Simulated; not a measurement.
Consider the ligand exchange at the Si–N bond: `BN([SiH2]C)[SiH](C)C` + `CSS` → `C[SiH2]SSC` + `BN[SiH](C)C`.

Calculated with an electronic-structure code (gas phase, PBE0-D4/def2-TZVP geometries, no zero-point term in ΔE). CCSD(T)/CBS adds triple-zeta CCSD(T) − MP2 to the extrapolated MP2 energy (def2 sets, frozen cores). DFT in def2-TZVPP. Each species was taken in one conformer, which may not be the lowest.

CCSD(T)/CBS gives -16.6 kJ/mol.

Problem. Another level gave -29.9 kJ/mol. Which?
A. r2SCANh/def2-TZVPP
B. PBE/def2-TZVPP
C. HF/def2-TZVPP
D. CAM-B3LYP/def2-TZVPP

Solution. B. PBE -29.9, CAM-B3LYP -17.5, r2SCANh -22.6, HF/def2-TZVPP -13.2 kJ/mol.

Largest T1 diagnostic among the species: 0.011.

Leaving LDA and LC-ωPBE aside and taking each functional with its dispersion term where it has one, the values, not all of them listed here, spread over 12.6 kJ/mol, from PBE-D4 to BHLYP-D4. LDA lies +5.4 kJ/mol from PBE without D4. From PBE to PBE0 (25 % exact exchange), in def2-TZVPP and without D4, ΔE moves by +3.5 kJ/mol.

CCSD(T)/CBS has its own doubt, a few kJ/mol and more with outer-core shells, so smaller differences from it don't rank the levels.

Wall times of runs on species here: PBE0-D4/def2-TZVP vibrational analysis (3 runs), 57 s to 3.4 min each. They ran on 2 to 4 threads of AMD EPYC 7R13 or Arm Neoverse V2 (where recorded), plus one NVIDIA H100 GPU for one of the runs. Some shared hosts and GPUs; development build.
